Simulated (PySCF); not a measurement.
Species: In(H2S)Et3, C6H17InS.
Bonds: In1–S2, In1–C5, In1–C12, In1–C19, C5–C6, C12–C13, C19–C20. Hydrogens: H3, H4 on S2; H7, H8 on C5; H9, H10, H11 on C6; H14, H15 on C12; H16, H17, H18 on C13; H21, H22 on C19; H23, H24, H25 on C20.

Method: PBE0-D3(BJ)/def2-SVP geometry optimisation, gas phase, def2 core potentials past Kr (PySCF 2.14.0); density fitting, grid level 1; the optimiser is geomeTRIC in internal coordinates, started from a GFN2-xTB structure with every atom displaced at random (about 0.03 Å).

Step 0: E = -22487.6243 eV
```
atom  x, y, z in Å  |  force x, y, z in eV/Å
In1     0.0016   -0.1548   -0.2937   -0.807   0.744  -0.021
S2      0.3825   -0.1978    2.5398    1.113   2.029  -0.053
H3      0.9052   -1.3743    2.3108    0.576  -1.194  -0.118
H4      1.6357    0.4714    2.3117   -1.631  -0.884   0.338
C5      2.1940    0.0108   -0.6543    0.428   1.135   1.666
C6      2.5435   -0.1311   -2.1032    0.366  -1.327   0.855
H7      2.7266   -0.7597   -0.0365   -0.345   0.243  -0.325
H8      2.6344    1.0097   -0.2838   -0.797  -1.065  -0.222
H9      3.6311   -0.0994   -2.1950    0.318   0.039  -0.564
H10     2.1779   -1.1101   -2.4376    0.124  -0.082  -0.490
H11     2.0780    0.6368   -2.6705   -0.409   0.963  -1.016
C12    -1.2995    1.8180   -0.2640   -1.777  -1.684  -0.342
C13    -0.9489    2.8364    0.7522    3.409  -0.936   1.098
H14    -2.4100    1.5437   -0.0987    1.380  -0.013  -0.384
H15    -1.2684    2.2485   -1.2708    0.093   0.016  -0.314
H16    -1.4595    3.7642    0.7640   -1.113   1.276  -0.194
H17    -0.9669    2.4144    1.7742   -0.361   0.095   0.042
H18     0.1552    3.0971    0.6549   -0.868   0.061  -0.016
C19    -1.0449   -2.1543   -0.3080   -2.173   2.234  -1.143
C20    -2.3640   -2.1276    0.5703    6.235  -2.613   0.213
H21    -0.3622   -2.8668    0.0150    1.633  -1.749   1.059
H22    -1.2738   -2.4690   -1.3673    0.024   0.431   0.674
H23    -2.7335   -3.1022    0.4971   -1.249  -1.870   0.340
H24    -2.0684   -1.8713    1.5698   -0.174   0.117   1.008
H25    -2.9758   -1.4689    0.1939   -3.993   4.033  -2.089
```

Step 1: E = -22488.8220 eV
```
atom  x, y, z in Å  |  force x, y, z in eV/Å
In1    -0.0244   -0.1307   -0.2882   -0.195   0.290  -0.064
S2      0.3478   -0.1616    2.5693    0.114   0.035  -0.032
H3      0.9100   -1.3736    2.3782    0.033  -0.054   0.084
H4      1.5267    0.4766    2.3723   -0.085  -0.036   0.064
C5      2.1421    0.0485   -0.6417    0.224   0.145   0.005
C6      2.5281   -0.1110   -2.1184   -0.054  -0.243   0.505
H7      2.6616   -0.7080   -0.0227   -0.062  -0.060  -0.120
H8      2.5183    1.0219   -0.2614   -0.210  -0.101  -0.086
H9      3.6198   -0.0611   -2.2592    0.048   0.080  -0.126
H10     2.2022   -1.0892   -2.5081   -0.003   0.012  -0.071
H11     2.0604    0.6630   -2.7398    0.017   0.105  -0.138
C12    -1.2582    1.7134   -0.2762   -0.441  -0.354  -0.116
C13    -0.8628    2.7410    0.7637    0.990  -0.047   0.281
H14    -2.3178    1.4129   -0.1324    0.225   0.012  -0.005
H15    -1.2245    2.1366   -1.2948    0.095   0.075   0.015
H16    -1.4377    3.6780    0.7398   -0.205   0.035  -0.012
H17    -0.9081    2.3364    1.7921   -0.305   0.040  -0.050
H18     0.2063    3.0342    0.6663   -0.240   0.033  -0.166
C19    -1.0293   -2.0863   -0.2992   -0.377   0.239   0.072
C20    -2.3251   -2.0869    0.5498    1.369  -0.331  -0.584
H21    -0.3106   -2.8353    0.0591    0.067  -0.156   0.129
H22    -1.2512   -2.3786   -1.3422   -0.007   0.085   0.054
H23    -2.7716   -3.0870    0.5226   -0.341  -0.115   0.166
H24    -2.0854   -1.8306    1.5891   -0.212   0.040   0.206
H25    -3.0266   -1.3588    0.1526   -0.445   0.271  -0.010
```

Q: Estimate the geometry and energy of step 2. (The exact step hangs on the optimiser's Hessian estimate; all steps are aligned on step 1, rigid shifts and turns removed.)

A: E = -22488.8951 eV, largest force 0.291 eV/Å
```
atom  x, y, z in Å  |  force x, y, z in eV/Å
In1    -0.0340   -0.1190   -0.2852    0.004  -0.008  -0.028
S2      0.3520   -0.1716    2.5998   -0.015  -0.088  -0.058
H3      0.9254   -1.3857    2.4405   -0.005   0.015   0.064
H4      1.5266    0.4689    2.4280    0.055   0.036   0.031
C5      2.1274    0.0564   -0.6439    0.109  -0.094  -0.074
C6      2.5184   -0.1012   -2.1140   -0.046  -0.036   0.121
H7      2.6452   -0.7081   -0.0375   -0.025  -0.026  -0.005
H8      2.4801    1.0289   -0.2629   -0.036   0.074   0.014
H9      3.6097   -0.0368   -2.2699    0.004   0.033  -0.022
H10     2.1999   -1.0767   -2.5181   -0.004   0.012  -0.015
H11     2.0539    0.6749   -2.7439    0.022   0.001  -0.031
C12    -1.2478    1.6967   -0.2766   -0.099   0.033  -0.134
C13    -0.8250    2.7344    0.7500    0.161   0.014   0.118
H14    -2.2977    1.4011   -0.1258   -0.058   0.011   0.043
H15    -1.2063    2.1246   -1.2938    0.029   0.010   0.007
H16    -1.4281    3.6585    0.7061   -0.019  -0.008   0.016
H17    -0.9064    2.3466    1.7808   -0.075   0.034  -0.005
H18     0.2295    3.0382    0.6266   -0.025   0.017  -0.063
C19    -1.0280   -2.0738   -0.3031   -0.011  -0.047   0.117
C20    -2.3071   -2.0994    0.5328    0.257  -0.074  -0.116
H21    -0.3102   -2.8325    0.0563   -0.013   0.006  -0.019
H22    -1.2485   -2.3491   -1.3478    0.007   0.019  -0.039
H23    -2.7919   -3.0905    0.5209   -0.064  -0.010   0.017
H24    -2.1084   -1.8530    1.5888   -0.048   0.026   0.037
H25    -3.0389   -1.3679    0.1626   -0.105   0.050   0.024
```

The energy changes by -0.0732 eV. The first-order estimate −F·Δx gives -0.1243 eV and the mean of the old and new forces, exact on a quadratic surface, -0.0724 eV. The step makes an angle of 70° with the force vector and moves no atom by more than 0.065 Å.

The cost below is that of the whole optimisation. The run took 15 min on an AMD EPYC with one thread, shared host, and the process peaked at 1.1 GiB of memory.
